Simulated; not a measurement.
Two isomers of CH5BO2Si: A = `O=CBO[SiH3]`, B = `O=C[SiH2]BO`.

Calculated with an electronic-structure code (gas phase, PBE0-D4/def2-TZVP geometries, no zero-point term in ΔE). CBS: MP2 limit from def2 TZ/QZ plus the TZ coupled-cluster correction, frozen cores. Functionals use def2-TZVPP. B3LYP here is the variant with VWN-RPA as its local correlation; programs differ in this. One conformer a species, not always the lowest.

(1) Which isomer does CCSD(T)/CBS put lower? Give the gap. (An estimate is asked.)

(2) Give E(B) − E(A) in kcal/mol with r2SCAN-D4, HF/def2-TZVPP, B2PLYP, PBE0-D4, ωB97M-V, B3LYP-D4, CCSD(T)/def2-TZVPP. (An estimate is asked.)

Largest T1 diagnostic: 0.017.

## Answers

(1) Computed: A, by 25.1 kcal/mol.

(2) The calculation gave: r2SCAN-D4 23.0, HF/def2-TZVPP 32.4, B2PLYP 25.6, PBE0-D4 21.0, ωB97M-V 25.3, B3LYP-D4 24.5, CCSD(T)/def2-TZVPP 25.0. None reverses the order clearly.

From PBE to PBE0 (25 % exact exchange), in def2-TZVPP and without D4, E(B) − E(A) moves by +2.8 kcal/mol. In def2-TZVPP, CCSD(T) changes the Hartree–Fock value by −7.4 kcal/mol (the triples alone add −1.2 kcal/mol) and MP2 changes it by −5.5 kcal/mol.

Wall-clock times of runs on species here (10 atoms): PBE0-D4/def2-TZVPP single point (2 runs), 2.2 to 2.4 s each; PBE0-D4/def2-TZVP vibrational analysis, 1.9 min. They ran on 4 threads of Arm Neoverse V1 (where recorded). Some hosts were shared, and the program was a development build.
